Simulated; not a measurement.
Ra XVI, configuration [Xe] 4f14 5d5. Method: scalar-relativistic Kohn-Sham, r2SCAN, spin-polarised, spherical densities, finite nucleus; open shells are filled with parallel spins first (spin-orbit coupling, left out, can overturn this in heavy ions); meta-GGA in the generalised Kohn-Sham scheme; Fermi nuclear charge, rms radius 5.7211 fm; computed with a radial shooting solver on a logarithmic mesh with Libxc functionals.

X-ray form factor f0, the Fourier transform of the density (f0(0) = 73):

| sin(theta)/lambda (1/angstrom) | f0 (electrons) |
|---|---|
| 0.05 | 72.714 |
| 0.1 | 71.871 |
| 0.15 | 70.512 |
| 0.2 | 68.704 |
| 0.25 | 66.527 |
| 0.3 | 64.073 |
| 0.4 | 58.705 |
| 0.5 | 53.254 |
| 0.6 | 48.166 |
| 0.8 | 39.735 |
| 1 | 33.360 |
| 1.25 | 27.194 |
| 1.5 | 22.433 |
| 2 | 16.516 |

Run time: the calculation behind this took 0.28 s (wall time) on one thread (processor not recorded).
